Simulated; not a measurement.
Spin polarisation of the 7p1 shell in Lr. Start: [Rn] 5f14 7s2 7p(up 0.5, down 0.5); electrons of 7p are moved from spin down to spin up, other shells keep equal spins. Calculated with a radial shooting solver on a logarithmic mesh with Libxc functionals: scalar-relativistic Kohn-Sham, LDA (Slater exchange, Perdew-Wang correlation), spin-polarised, spherical densities, finite nucleus; Fermi nuclear charge, rms radius of each element as measured or else 0.836 A^(1/3) + 0.57 fm.

moment (Bohr magnetons)  E - E(0) (eV)  e(7p up) (eV)  e(7p down) (eV)  7s down minus up (eV)  5f down minus up (eV)  6p down minus up (eV)
0                                0.000         -1.997           -1.997                  0.000                  0.000                  0.000
0.25                            -0.006         -2.042           -1.946                  0.074                  0.003                  0.007
0.5                             -0.024         -2.081           -1.890                  0.149                  0.007                  0.013
0.75                            -0.054         -2.116           -1.826                  0.225                  0.010                  0.020
1                               -0.096         -2.145           -1.755                  0.301                  0.014                  0.027

At moment 1 the spin-polarisation energy is -0.096 eV and the 7p exchange splitting 0.391 eV, that is 0.391 eV per Bohr magneton; E = -I m^2/4 would give I = 0.386 eV.

Run times: 5 timed runs behind this needed 0.48 to 0.49 s of wall time each (median 0.49 s), on one thread (processor not recorded).
